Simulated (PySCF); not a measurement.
## What settings do to a single point of [Ho(H2O)]3+

The sound run of [Ho(H2O)]3+ (singlet in the valence; each metal's 4f electrons, 10 of them, lie in its core potential, out of spins and levels) uses PySCF 2.14.0, RKS BP86, Ho lcecp-1-SVP with ECP56, O def2-SVP, H def2-SVP; non-relativistic Hamiltonian with scalar-relativistic core potentials where named; density fitting; no spin-orbit coupling, grid (50, 194), threshold 1e-8 Eh and 55 cycles, at the relaxed geometry:

```xyz
4

Ho    0.0000    0.0000   -0.0690
O     0.0000    0.0000    2.0962
H     0.7912    0.0000    2.7365
H    -0.7912    0.0000    2.7365
```

There Ho1 has a Mulliken charge of 2.49 e and the dipole about the centre of mass is 3.75 D. Each run below changes one thing and starts from free metal ions and neutral atoms unless it says otherwise; with 55 cycles, smearing, a level shift and second-order steps follow where DIIS fails, and their cycles count. Energy shifts count from the sound run. On f atoms grids over 110 angular points are at least (60, 302).

```tsv
change	outcome	cycles	energy shift (eV)	largest force component (eV/Å)	charge on Ho1 (e)	dipole about the centre of mass (D)
threshold 1e-05	converged	8	0.0001	0.02	2.49	3.76
H4 put 0.5 Å from Ho1, limit 73 cycles	converged	17	126.31	561.88	3.72	1.85
```

(1) One further run converged with energy shift (eV) 0.80, largest force component (eV/Å) 2.55, charge on Ho1 (e) 2.52, dipole about the centre of mass (D) 4.15. Which change was it?
A. cycle limit 5
B. grid (30, 86)
C. all coordinates × 1.12

(2) And the other changes listed?

Unsound on purpose, so not properties of the compound: H4 put 0.5 Å from Ho1, limit 73 cycles.

Forces carry noise of the integration grid, about 0.01 to 0.03 eV/Å.

An lcecp potential fixes the number of 4f electrons, so in runs with it no electron can move into or out of that shell.

## Answers

(1) C.

(2) 
```tsv
change	outcome	cycles	energy shift (eV)	largest force component (eV/Å)	charge on Ho1 (e)	dipole about the centre of mass (D)
grid (30, 86)	converged	10	0.0532	0.13	2.49	3.75
cycle limit 5	not converged	5	–	–	–	–
```

Time and hardware: 7 timed runs behind this (inputs of 4 atoms; 1 unconverged or failed) lasted 0.4 to 6.4 s of wall time each (median 1.7 s), on 2 threads of Arm Neoverse V2. The hosts were shared, so the times are rough.
